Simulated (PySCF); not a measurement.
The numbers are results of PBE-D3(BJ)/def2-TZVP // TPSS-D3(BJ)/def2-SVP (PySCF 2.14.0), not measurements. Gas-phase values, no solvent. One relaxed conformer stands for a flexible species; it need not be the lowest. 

Reference species: [Zn(Cl)2] (neutral, multiplicity 1).

| Quantity | Result |
|---|---|
| coordination number | 2 |
| LUMO | -2.70 eV |
| mean distance from the central atom to its bonded neighbours | 2.104 Å |
| charge on the central atom (Mulliken) | 0.54 e |

Changed species: [Zn(Cl)(N(CH3)2)] (1 of 2 Cl replaced by N(CH3)2; the reference has 0 of 2 Cl replaced by N(CH3)2).

Q: Give the shifts of the coordination number, LUMO, mean distance from the central atom to its bonded neighbours and charge on the central atom (Mulliken).

A: the coordination number stays essentially unchanged; the LUMO rises by 0.87 eV, to -1.83 eV; the mean distance from the central atom to its bonded neighbours falls by 0.138 Å, to 1.966 Å; the charge on the central atom (Mulliken) falls by 0.25 e, to 0.29 e.
